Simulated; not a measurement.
Reactions of CH₄F₂InN (`C[NH][In]([F])[F]`).

Gas-phase electronic energies from the program, PBE0-D4/def2-TZVP geometries. CCSD(T)/CBS is the MP2 limit (def2-TZVPP, def2-QZVPP) plus CCSD(T) − MP2 in def2-TZVPP, frozen cores. This one scheme is used for every species. DFT in def2-TZVPP. Elements past krypton have def2 core potentials. For I, In outer-core shells are correlated without core-valence functions, which leaves a few kJ/mol of doubt a bond. Each species was taken in one conformer, which may not be the lowest. Close contacts that the SMILES don't draw, and that count in the energies: F···In 2.52 Å in `[F][In]([F])[O]CC(F)(F)F`.

| reaction | MP2/CBS(def2) (kJ/mol) | ωB97M-V (kJ/mol) |
| --- | --- | --- |
| `C[NH][In]([F])[F]` + `ClCI` → `CC(Cl)I` + `[NH2][In]([F])[F]` | -67 | -60 |
| `C[NH][In]([F])[F]` + `OC([SiH3])S` → `CSC(O)[SiH3]` + `[NH2][In]([F])[F]` | -52 | -48 |
| `C[NH][In]([F])[F]` + `OCC(F)(F)F` → `[F][In]([F])[O]CC(F)(F)F` + CH₃NH₂ | -15 | -18 |
| `C[NH][In]([F])[F]` + `N=C=O` → `O=C=[N][In]([F])[F]` + CH₃NH₂ | -36 | -38 |
| `C[NH][In]([F])[F]` + ethanol → `CC[O][In]([F])[F]` + CH₃NH₂ | -9 | -9 |

Task: Give the CCSD(T)/CBS values in the same order. (Best estimate.)

Result: the program gave: -61, -47, -19, -37, -10 kJ/mol.

Largest T1 diagnostic: 0.018, for `N=C=O`.

Wall-clock times of runs on species here: PBE0-D4/def2-TZVP vibrational analysis (12 runs), 16 s to 3.6 min each. They ran on 2 to 4 threads of various AMD EPYC and Arm Neoverse processors (where recorded), plus one NVIDIA H100 GPU for one of the runs. Some shared hosts and GPUs; development build.
